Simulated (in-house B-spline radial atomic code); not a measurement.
Orbital energies and mean radii along the 50-electron series, configuration 1s2 2s2 2p6 3s2 3p6 3d10 4s2 4p6 4d10 4f5/2(4). The effective charge is n√(-2ε), a non-relativistic measure. Computed with an all-electron radial atomic-structure program (B-spline basis): Dirac-Hartree-Fock, jj configuration that fills j = l - 1/2 first, finite nuclei.

```csv
ion,Z,energy of 4p1/2 (Eh),mean radius of 4p1/2 (bohr),energy of 3d3/2 (Eh),mean radius of 3d3/2 (bohr),energy of 3d5/2 (Eh),mean radius of 3d5/2 (bohr),effective charge of 4p1/2
Rn36+,86,-82.38,0.33875,-163.36,0.14672,-158.18,0.15135,51.343
Fr37+,87,-86.105,0.33235,-169.61,0.14449,-164.14,0.14917,52.492
Ra38+,88,-89.925,0.32614,-175.98,0.14232,-170.22,0.14706,53.643
Ac39+,89,-93.84,0.3201,-182.47,0.14021,-176.41,0.145,54.799
Th40+,90,-97.852,0.31424,-189.09,0.13815,-182.7,0.143,55.958
Pa41+,91,-101.96,0.30854,-195.83,0.13614,-189.11,0.14105,57.121
U42+,92,-106.17,0.30299,-202.69,0.13419,-195.62,0.13915,58.289
Np43+,93,-110.49,0.29758,-209.68,0.13229,-202.25,0.1373,59.461
Pu44+,94,-114.9,0.29232,-216.79,0.13043,-208.99,0.13549,60.638
Am45+,95,-119.43,0.28719,-224.02,0.12862,-215.83,0.13374,61.82
Cm46+,96,-124.06,0.28218,-231.38,0.12685,-222.79,0.13202,63.007
Bk47+,97,-128.8,0.2773,-238.87,0.12512,-229.86,0.13035,64.199
```

Task: How does the screening of 4p1/2 change?

Result: Z less the effective charge goes from 34.66 at Z = 86 to 32.80 at Z = 97; as the effective charge is taken from the energy by the non-relativistic formula, relativistic binding enters this too.

Time and hardware: 12 timed runs behind this needed 0.42 to 1.4 s of wall time each (median 0.54 s), on one thread (processor not recorded).
